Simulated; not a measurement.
A set of 12 reactions (group exchange), with CCSD(T)/CBS values in kJ/mol:

```json
{"reaction": "`C[Se][AlH][F]` + `[CH3][SnH2][SiH3]` → `[CH3][SnH]([CH3])[SiH3]` + `[F][AlH][SeH]`", "ΔE": "-41.9"}
{"reaction": "`[AlH2][CH2][SiH2][SeH]` + `CCC(Cl)Cl` → `CC[SiH2][SeH]` + `[AlH2][CH2]C(Cl)Cl`", "ΔE": "46.5"}
{"reaction": "`C[SiH2][GeH2][F]` + `C1=CC1` → `[F][GeH2][C]1=CC1` + `C[SiH3]`", "ΔE": "-2.0"}
{"reaction": "`CO[Si](F)(Cl)SC` + `COC=N` → `CO[SiH](F)SC` + `COC(=N)Cl`", "ΔE": "175.0"}
{"reaction": "`[OH][Al]([F])[Cl]` + `C=CC` → `C=C[CH2][Al]([F])[Cl]` + H₂O", "ΔE": "128.5"}
{"reaction": "`O[Si]([SiH3])(Cl)Cl` + `C#CC(=C)O` → `C#CC(=C)[SiH3]` + `O[Si](O)(Cl)Cl`", "ΔE": "-177.5"}
{"reaction": "`NB1C[SiH2]1` + SiH₄ → `[SiH3]B1C[SiH2]1` + NH₃", "ΔE": "119.6"}
{"reaction": "`CBCCO` + `C1[SiH2][SiH2]1` → `CBC1[SiH2][SiH2]1` + `CCO`", "ΔE": "-56.9"}
{"reaction": "`[CH3][AlH][O][SiH2]O` + SiH₄ → `[CH3][AlH][O][SiH2][SiH3]` + H₂O", "ΔE": "115.9"}
{"reaction": "`C[SiH2]CCCl` + BH₃ → `BCC[SiH2]C` + HCl", "ΔE": "-57.6"}
{"reaction": "`FC(F)(F)B(Cl)Cl` + `OCC(F)(F)F` → `OB(Cl)Cl` + `FC(F)(F)CC(F)(F)F`", "ΔE": "-213.4"}
{"reaction": "`B[SiH](F)[SiH2]N` + `CCO` → `BCCO` + `N[SiH2][SiH2]F`", "ΔE": "-19.3"}
```

Program: an electronic-structure code. Geometries: PBE0-D4/def2-TZVP. ΔE: electronic, gas phase. CCSD(T)/CBS is the MP2 limit (def2-TZVPP, def2-QZVPP) plus CCSD(T) − MP2 in def2-TZVPP, frozen cores. This one scheme is used for every species. DFT in def2-TZVPP. B3LYP here is the variant with VWN-RPA as its local correlation; programs differ in this. Elements past krypton have def2 core potentials. For Ge, Se, Sn outer-core shells are correlated without core-valence functions, which leaves a few kJ/mol of doubt a bond. Scalar relativity is left out up to krypton. Each species was taken in one conformer, which may not be the lowest. Close contacts that the SMILES don't draw, and that count in the energies: Se···Al 2.70 Å in `[AlH2][CH2][SiH2][SeH]`; Cl···Al 2.53 Å in `[AlH2][CH2]C(Cl)Cl`.

Problem. Give the mean, mean absolute and largest difference (level minus CCSD(T)/CBS, kJ/mol) for: r2SCAN-D4, PBE0-D4, B3LYP-D4, ωB97X-V, ωB97M-V, B2PLYP, r2SCAN, HF/def2-TZVPP, SCS-MP2/def2-TZVPP, HF/def2-QZVPP, MP2/def2-QZVPP, SCS-MP2/def2-QZVPP, HF/CBS(def2), MP2/CBS(def2). (Best estimate.)

Solution. Computed: 
```
             level  mean  mean absolute  largest
         r2SCAN-D4   1.5            4.6     13.6
           PBE0-D4   1.5            7.6     23.8
          B3LYP-D4   3.7            5.8     12.8
           ωB97X-V   3.2            4.6     13.5
           ωB97M-V   1.5            3.8     11.0
            B2PLYP   2.9            5.6     12.1
            r2SCAN   1.9            4.6     13.8
     HF/def2-TZVPP   7.0           14.8     32.3
SCS-MP2/def2-TZVPP   0.4            6.3     14.8
     HF/def2-QZVPP   6.9           15.2     33.0
    MP2/def2-QZVPP  -2.1            4.5    -11.9
SCS-MP2/def2-QZVPP   0.3            5.5     13.1
      HF/CBS(def2)   6.9           15.2     33.2
     MP2/CBS(def2)  -2.1            4.5    -11.7
```

The largest T1 diagnostic in the set is 0.014, for `[SiH3]B1C[SiH2]1` (customary mark 0.02).

CCSD(T)/CBS is a level of theory with its own doubt, and the functionals carry their triple-zeta basis error, so these figures describe this set and don't rank the functionals.

Wall-clock times of runs on species here (2 to 16 atoms): PBE0-D4/def2-TZVPP single point (45 runs), 0.2 to 7.5 s each on 2 to 4 threads, plus one NVIDIA H100 GPU for 4 of the runs; B3LYP-D4/def2-TZVPP single point (45 runs), 0.25 to 9.5 s each on 2 to 4 threads, plus one NVIDIA H100 GPU for 4 of the runs; B97M-V/def2-TZVPP single point (35 runs), 0.55 to 15 s each on 2 to 4 threads, plus one NVIDIA H100 GPU for one of the runs; wB97M-V/def2-TZVPP single point (45 runs), 0.55 to 23 s each on 2 to 4 threads, plus one NVIDIA H100 GPU for 4 of the runs; PBE0-D4/def2-TZVP relaxation (45 runs), 0.65 s to 2.5 min each on 2 to 4 threads, plus one NVIDIA H100 GPU for 4 of the runs; PBE0-D4/def2-TZVP vibrational analysis (35 runs), 0.8 s to 3.7 min each on 2 to 4 threads, plus one NVIDIA H100 GPU for one of the runs. They ran on various AMD EPYC, Arm Neoverse and Intel Xeon processors (where recorded). Some hosts and some GPUs were shared, and the program was a development build.
